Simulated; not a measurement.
Kinetic energies: the exact non-interacting value of the Kohn-Sham orbitals and orbital-free approximations, as 100 (|E| - |E exact|)/|E exact|, negative where the magnitude is too small. Species: Be+ [He] 2s1; C4+ [He]; Re [Xe] 4f14 5d5 6s2. Method: non-relativistic Kohn-Sham, r2SCAN, spin-polarised, spherical densities, point nucleus; meta-GGA in the generalised Kohn-Sham scheme; computed with a radial shooting solver on a logarithmic mesh with Libxc functionals. Every spin shell is full or empty, so the densities are truly spherical. Functionals are evaluated on that one density, not self-consistently.

functional           Be+      C4+       Re
exact (hartree)  14.2814  32.3682  15784.7
Thomas-Fermi       -9.91    -8.89    -4.74
von Weizsacker     -4.05    0.00   -63.78
TF + vW           +86.05   +91.11   +31.48
TF + vW/9          +0.75    +2.22    -0.72
TF + vW/5          +9.28   +11.11    +2.50
LC94               +0.54    +1.76    -0.01
revAPBEK           +1.33    +2.51    +0.17
Perdew 92          +0.77    +2.24    -0.71
Thakkar            +0.77    +1.98    -0.78
Pearson            -3.83    -2.78    -0.88
LKT               +57.03   +61.86   +16.30
PG1               +49.62   +54.45   +12.71
DePristo-Kress     0.00    +2.32    -0.22
Ernzerhof          +3.58    +6.00    -0.50

Run times: 3 timed runs behind this took 0.06 to 0.28 s of wall time each, on one thread (processor not recorded).
